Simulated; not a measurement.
Reactions of BFH$_{2}$S$_{2}$ (`FB(S)S`).

Isolated molecules relaxed with PBE0-D4/def2-TZVP; ΔE leaves out vibrations. CCSD(T)/CBS adds triple-zeta CCSD(T) − MP2 to the extrapolated MP2 energy (def2 sets, frozen cores). This one scheme is used for every species. DFT in def2-TZVPP. def2 core potentials past Kr. For Ge, Hf, In outer-core shells are correlated without core-valence functions, which leaves a few kJ/mol of doubt a bond. Scalar relativity is left out up to krypton. Each species was taken in one conformer, which may not be the lowest.

| reaction | ωB97X-V (kcal/mol) | CCSD/CBS(def2) (kcal/mol) | HF/CBS(def2) (kcal/mol) | CCSD(T)/CBS(def2) (kcal/mol) |
| --- | --- | --- | --- | --- |
| `FB(S)S` + H₂ → `FBS` + H₂S | 9.3 | 8.1 | 3.0 | 9.5 |
| `FB(S)S` + `[NH2][Hf]([NH2])([OH])[OH]` → `NB(S)S` + `[NH2][Hf]([OH])([OH])[F]` | -24.5 | -23.5 | -23.9 | -23.3 |
| `FB(S)S` + `C[O][In]([OH])[O]C(C)C` → `CC(C)OB(F)S` + `C[O][In]([OH])[SH]` | -32.9 | -33.4 | -40.9 | -31.8 |
| `FB(S)S` + `[SiH3][SiH2][SiH2][SiH2][GeH3]` → `FB(S)[SiH2][SiH3]` + `S[SiH2][SiH2][GeH3]` | 8.8 | 8.0 | 5.9 | 8.4 |
| `FB(S)S` + H₂S → `SB(S)S` + H–F | 16.2 | 14.3 | 21.5 | 13.1 |
| `FB(S)S` + `NC(N)(F)F` → `NB(F)S` + `NC(F)(F)S` | 0.1 | -0.8 | -0.5 | -0.6 |
| `FB(S)S` + `[Cl][Ge][Cl]` → `FB(S)Cl` + `[SH][Ge][Cl]` | 1.8 | 1.3 | 2.2 | 1.0 |
| `FB(S)S` + `N=CC1CO1` → `N=CB(F)S` + `SC1CO1` | 23.4 | 23.2 | 24.2 | 22.9 |
| `FB(S)S` + `SC1OC[SiH2]1` → `SB(S)S` + `FC1OC[SiH2]1` | 18.3 | 19.6 | 20.3 | 19.3 |
| `FB(S)S` + `N[CH2][GeH3]` → `FB(S)[CH2][GeH3]` + `NS` | 11.9 | 11.8 | 11.5 | 12.0 |

Largest T1 diagnostic: 0.016, for `C[O][In]([OH])[SH]`.

Wall times of runs on species here (2 to 19 atoms): PBE0-D4/def2-TZVPP single point (29 runs), 0.05 to 23 s each on 2 to 4 threads, plus one NVIDIA H100 GPU for 3 of the runs; PBE0-D4/def2-TZVP vibrational analysis (20 runs), 0.15 s to 3 min each on 2 to 4 threads. They ran on various AMD EPYC, Arm Neoverse and Intel Xeon processors (where recorded). Some hosts and some GPUs were shared, so the times are rough. The program was a development build.
